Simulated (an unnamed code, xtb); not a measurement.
## Relative energy of two isomers of C2H9SSi+

Structure a is `C[SiH2][SH+]C`, a singlet and structure b is `C[S+](C)[SiH3]`, a singlet. Both are isolated ions in the gas phase, relaxed with B3LYP/6-31G*; the shapes shown needn't be the lowest conformers.

a (Å):

```yaml
atoms:
  - { symbol: C, position_ang: [1.4201, -1.2982, -1.0973] }
  - { symbol: C, position_ang: [-3.1230, -0.4317, 0.3714] }
  - { symbol: S, position_ang: [-1.4876, 0.1340, -0.2726] }
  - { symbol: Si, position_ang: [-0.3181, -1.8197, -0.6842] }
  - { symbol: H, position_ang: [1.4515, -0.6230, -1.9584] }
  - { symbol: H, position_ang: [1.9261, -0.8258, -0.2491] }
  - { symbol: H, position_ang: [1.9908, -2.1986, -1.3608] }
  - { symbol: H, position_ang: [-1.1478, -2.3294, -1.7932] }
  - { symbol: H, position_ang: [-0.5134, -2.5699, 0.5733] }
  - { symbol: H, position_ang: [-0.9113, 0.5025, 0.8938] }
  - { symbol: H, position_ang: [-2.9974, -1.1858, 1.1489] }
  - { symbol: H, position_ang: [-3.6409, 0.4501, 0.7526] }
  - { symbol: H, position_ang: [-3.6673, -0.8367, -0.4838] }
```

b (Å):

| atom | x (Å) | y (Å) | z (Å) |
| --- | --- | --- | --- |
| C | -1.5249 | 1.4024 | -1.3541 |
| C | 0.7517 | 0.1004 | -0.1909 |
| S | -0.6663 | 1.1795 | 0.2541 |
| Si | -2.0465 | -0.2059 | 1.4042 |
| H | -0.8596 | 1.9830 | -1.9967 |
| H | -2.4334 | 1.9773 | -1.1606 |
| H | -1.7615 | 0.4384 | -1.8089 |
| H | 1.4103 | 0.6844 | -0.8373 |
| H | 0.4114 | -0.8047 | -0.6979 |
| H | 1.2772 | -0.1439 | 0.7351 |
| H | -2.2531 | -1.3625 | 0.5099 |
| H | -3.2344 | 0.6423 | 1.6077 |
| H | -1.2571 | -0.4904 | 2.6159 |

Quicker runs give these differences E(b) − E(a): GFN2-xTB −17.5 kJ/mol; HF/STO-3G +5.3 kJ/mol (at GFN2-xTB geometries); r2SCAN-D4/def2-SVP +30.6 kJ/mol (at GFN2-xTB geometries).

Which of the two would you expect CCSD(T)/def2-SVP + ΔMP2/def2-TZVPP electronic energies to favour?

Structure a; the calculation gives E(b) − E(a) = +28.0 kJ/mol.

How the difference moves with the method:

```
                             level      geometry  E(b) − E(a) (kJ/mol)  departure from the last row (kJ/mol)  job, with rough time for the two
                          GFN2-xTB      GFN2-xTB                   −17.5                                 −45.5                      optimisation
                         HF/STO-3G      GFN2-xTB                    +5.3                                 −22.7               single point, 0.5 s
                r2SCAN-D4/def2-SVP      GFN2-xTB                   +30.6                                  +2.6               single point, 7.8 s
                      B3LYP/6-31G*  B3LYP/6-31G*                   +21.1                                  −6.9                optimisation, 80 s
                       HF/def2-SVP  B3LYP/6-31G*                   +31.4                                  +3.4           part of the CCSD(T) run
                      MP2/def2-SVP  B3LYP/6-31G*                   +32.2                                  +4.2           part of the CCSD(T) run
                  CCSD(T)/def2-SVP  B3LYP/6-31G*                   +30.3                                  +2.3                      single point
CCSD(T)/def2-SVP + ΔMP2/def2-TZVPP  B3LYP/6-31G*                   +28.0                                                      single point, 50 s
```

As drawn, b has 1 C–S, 1 Si–H in place of 1 C–Si, 1 S–H.

GFN2-xTB puts the two in the other order. The largest departure from CCSD(T)/def2-SVP + ΔMP2/def2-TZVPP is that of GFN2-xTB, 45.5 kJ/mol. The last row adds to CCSD(T) the change of the MP2 difference between the two basis sets, here −2.3 kJ/mol.

With harmonic frequencies from B3LYP/6-31G* (ideal gas, rigid rotor, one conformer each, 298.15 K, 1 atm): on the last row, ΔE + ΔZPE = +28.2 kJ/mol. A mode under 50 cm⁻¹ makes harmonic enthalpies and free energies unreliable, so none is given.

The correlated steps freeze 12 core orbitals. Programs: unnamed code, xtb 6.7.1; the last row on 1 thread of Arm Neoverse V1 on a shared host.
